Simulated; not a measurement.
All-electron atom: Cf in [Rn] 5f10 7s2 (the NIST ground configuration).

Method: scalar-relativistic Kohn-Sham, HCTH/407, spin-polarised, spherical densities, point nucleus; open shells are filled with parallel spins first (spin-orbit coupling, left out, can overturn this in heavy ions); computed with a radial shooting solver on a logarithmic mesh with Libxc functionals.

Energy parts (hartree):
part                       energy
total                 -32962.2023
kinetic                40028.5251
electron-nucleus      -84609.8866
Hartree                12166.5325
exchange-correlation    -547.3732

Orbitals (lengths in bohr, moments of r in powers of bohr; r(max) is where P^2 peaks; r(90%) holds 90 % of the orbital's charge):
| orbital | occ. | eigenvalue (hartree) | r(90%) | <r> | <r^2> | r(max) |
|---|---|---|---|---|---|---|
| 1s up | 1 | -4990.552 | 0.0231 | 0.01237 | 0.0002171 | 0.007187 |
| 1s down | 1 | -4990.552 | 0.0231 | 0.01237 | 0.0002171 | 0.007187 |
| 2s up | 1 | -956.9979 | 0.0814 | 0.05190 | 0.003216 | 0.04362 |
| 2s down | 1 | -956.9967 | 0.0814 | 0.05190 | 0.003216 | 0.04362 |
| 2p up | 3 | -774.8192 | 0.0809 | 0.04935 | 0.002991 | 0.03807 |
| 2p down | 3 | -774.8181 | 0.0809 | 0.04935 | 0.002991 | 0.03807 |
| 3s up | 1 | -246.5546 | 0.197 | 0.1341 | 0.02063 | 0.1241 |
| 3s down | 1 | -246.5341 | 0.197 | 0.1341 | 0.02063 | 0.1240 |
| 3p up | 3 | -196.7736 | 0.210 | 0.1400 | 0.02277 | 0.1286 |
| 3p down | 3 | -196.7519 | 0.210 | 0.1400 | 0.02277 | 0.1286 |
| 3d up | 5 | -158.0973 | 0.198 | 0.1278 | 0.01906 | 0.1054 |
| 3d down | 5 | -158.0798 | 0.198 | 0.1278 | 0.01906 | 0.1054 |
| 4s up | 1 | -65.11120 | 0.412 | 0.2885 | 0.09388 | 0.2753 |
| 4s down | 1 | -65.09741 | 0.412 | 0.2885 | 0.09388 | 0.2753 |
| 4p up | 3 | -48.90017 | 0.452 | 0.3138 | 0.1118 | 0.2977 |
| 4p down | 3 | -48.88828 | 0.452 | 0.3138 | 0.1118 | 0.2977 |
| 4d up | 5 | -34.16888 | 0.479 | 0.3243 | 0.1209 | 0.3001 |
| 4d down | 5 | -34.15558 | 0.478 | 0.3243 | 0.1209 | 0.3001 |
| 4f up | 7 | -19.06988 | 0.484 | 0.3151 | 0.1154 | 0.2572 |
| 4f down | 7 | -19.04961 | 0.484 | 0.3150 | 0.1154 | 0.2572 |
| 5s up | 1 | -14.86794 | 0.829 | 0.5885 | 0.3871 | 0.5626 |
| 5s down | 1 | -14.80365 | 0.828 | 0.5876 | 0.3859 | 0.5621 |
| 5p up | 3 | -9.71351 | 0.947 | 0.6669 | 0.4990 | 0.6294 |
| 5p down | 3 | -9.63072 | 0.945 | 0.6656 | 0.4972 | 0.6286 |
| 5d up | 5 | -4.72768 | 1.12 | 0.7724 | 0.6773 | 0.7033 |
| 5d down | 5 | -4.62917 | 1.12 | 0.7708 | 0.6750 | 0.7018 |
| 6s up | 1 | -2.12790 | 1.84 | 1.294 | 1.873 | 1.182 |
| 6s down | 1 | -2.03524 | 1.86 | 1.304 | 1.904 | 1.186 |
| 6p up | 3 | -0.92784 | 2.38 | 1.641 | 3.041 | 1.436 |
| 6p down | 3 | -0.86461 | 2.43 | 1.669 | 3.151 | 1.450 |
| 5f up | 7 | -0.21409 | 1.89 | 1.170 | 1.705 | 0.8678 |
| 7s up | 1 | -0.14715 | 6.03 | 3.980 | 18.22 | 3.254 |
| 7s down | 1 | -0.14207 | 6.12 | 4.055 | 18.87 | 3.335 |
| 5f down | 3 | -0.11868 | 2.00 | 1.216 | 1.902 | 0.8666 |
| 7p up | 0 | -0.03917 | 9.34 | 6.400 | 46.32 | 5.735 |
| 7p down | 0 | -0.03739 | 9.64 | 6.533 | 48.62 | 5.661 |
| 6d up | 0 | -0.03512 | 6.97 | 3.946 | 20.15 | 2.301 |
| 6d down | 0 | -0.02504 | 7.78 | 4.440 | 25.64 | 2.493 |

The highest occupied level is 5f down at -3.229 eV. Summed over all electrons, <r^2> = 91.68 bohr^2, which gives a Langevin (diamagnetic) susceptibility term of -72.6 x 10^-6 cm^3/mol.

Time and hardware: the calculation behind this needed 0.48 s (wall time) on one thread (processor not recorded).
